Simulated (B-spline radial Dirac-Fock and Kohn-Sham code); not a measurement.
# How the levels of radon move as electrons are removed

Level of theory: Dirac-Fock energy differences between relaxed states, corrected for Breit and QED terms; a B-spline atomic structure program. Each ion is free and in its tabulated ground configuration. Electron correlation is not included.

Reference: Rn³⁹⁺, [Kr] 4d10 4f1, with K 100048.8 eV, L2 18990.0 eV, L3 16272.5 eV, M2 5800.9 eV, M3 5170.9 eV, Kα1 (K-L3) 83776.3 eV, Kβ1 (K-M3) 94877.9 eV, Lℓ (L3-M1) 10148.5 eV. Shifts from it, in eV (a dash: the subshell is empty, belongs to an open shell averaged over j, or its hole state is left out as unreliable):

| ion | configuration | K | L2 | L3 | M2 | M3 | Kα1 | Kβ1 | Lℓ |
| --- | --- | --- | --- | --- | --- | --- | --- | --- | --- |
| Rn⁴⁰⁺ | [Kr] 4d10 | +80.4 | +82.0 | +82.3 | +81.8 | +81.0 | -1.97 | -0.58 | +0.66 |
| Rn⁴¹⁺ | [Kr] 4d9 | +168.7 | +169.6 | +169.4 | +161.6 | +159.5 | -0.77 | +9.22 | +8.66 |
| Rn⁴²⁺ | [Kr] 4d8 | +258.2 | +258.4 | +257.7 | +242.2 | +238.8 | +0.49 | +19.36 | +16.92 |
| Rn⁴³⁺ | [Kr] 4d7 | +348.9 | +348.4 | +347.1 | +323.8 | +319.0 | +1.81 | +29.85 | +25.45 |
| Rn⁴⁴⁺ | [Kr] 4d6 | +440.8 | +439.5 | +437.6 | +406.2 | +400.1 | +3.21 | +40.68 | +34.24 |
| Rn⁴⁵⁺ | [Kr] 4d5 | ? | ? | ? | ? | ? | ? | ? | ? |

Question: Give the missing shifts for Rn⁴⁵⁺.

Answer: K +534.0, L2 +531.8, L3 +529.3, M2 +489.6, M3 +482.1, Kα1 +4.67, Kβ1 +51.87, Lℓ +43.30 (eV).

Over this range K (1s) moves by +534.0 eV and Kα1 by +4.7 eV: a line is a difference of two levels that shift in the same direction.

Values without a named source are computed, but for edge energies of neutral atoms, which are taken from tables.
